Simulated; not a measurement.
Species: Sg2+. Configuration: [Rn] 5f14 6d3 7s1.

Method: scalar-relativistic Kohn-Sham, PBE, spin-polarised, spherical densities, finite nucleus; open shells are filled with parallel spins first (spin-orbit coupling, left out, can overturn this in heavy ions); Fermi nuclear charge, rms radius 5.97 fm (estimated from 0.836 A^(1/3) + 0.57 fm); computed with a radial shooting solver on a logarithmic mesh with Libxc functionals.

Energy parts (Ry):
total: -80907.1032
kinetic: 102496.7090
electron-nucleus: -211387.2236
Hartree: 29210.8766
exchange-correlation: -1227.4653

Orbitals (lengths in bohr, moments of r in powers of bohr; r(max) is where P^2 peaks; r(90%) holds 90 % of the orbital's charge):
orbital  occ.  eigenvalue (Ry)  r(90%)    r(max)
1s up       1        -12180.10  0.0205  0.006076
1s down     1        -12180.10  0.0205  0.006076
2s up       1        -2415.370  0.0718   0.03813
2s down     1        -2415.365  0.0718   0.03813
2p up       3        -1883.069  0.0734   0.03432
2p down     3        -1883.064  0.0734   0.03432
3s up       1        -637.6947   0.174    0.1094
3s down     1        -637.6929   0.174    0.1094
3p up       3        -494.3533   0.189    0.1161
3p down     3        -494.3515   0.189    0.1161
3d up       5        -396.7339   0.179   0.09577
3d down     5        -396.7303   0.179   0.09577
4s up       1        -176.8631   0.362    0.2424
4s down     1        -176.8585   0.362    0.2424
4p up       3        -130.3507   0.403    0.2667
4p down     3        -130.3464   0.403    0.2667
4d up       5        -93.14719   0.425    0.2692
4d down     5        -93.14201   0.425    0.2692
4f up       7        -57.02561   0.421    0.2283
4f down     7        -57.02083   0.421    0.2283
5s up       1        -43.86882   0.712    0.4875
5s down     1        -43.85811   0.712    0.4875
5p up       3        -28.67405   0.821    0.5516
5p down     3        -28.66489   0.821    0.5517
5d up       5        -15.53537   0.957    0.6104
5d down     5        -15.52589   0.956    0.6104
6s up       1         -8.00474    1.53    0.9987
6s down     1         -7.94748    1.52    0.9966
6p up       3         -4.32846    1.97     1.220
6p down     3         -4.20954    1.94     1.212
5f up       7         -3.52228    1.34    0.7034
5f down     7         -3.49242    1.32    0.7028
7s up       1         -1.67009    3.75     2.370
6d up       3         -1.55429    3.08     1.693
7s down     0         -1.46995    3.78     2.382
6d down     0         -1.36224    3.07     1.662

The highest occupied level is 6d up at -21.147 eV. The electron density at the nucleus is 2.341e+07 e/bohr^3 (large components only).

Cost: the run behind this took 0.28 s of wall time on one thread (processor not recorded).
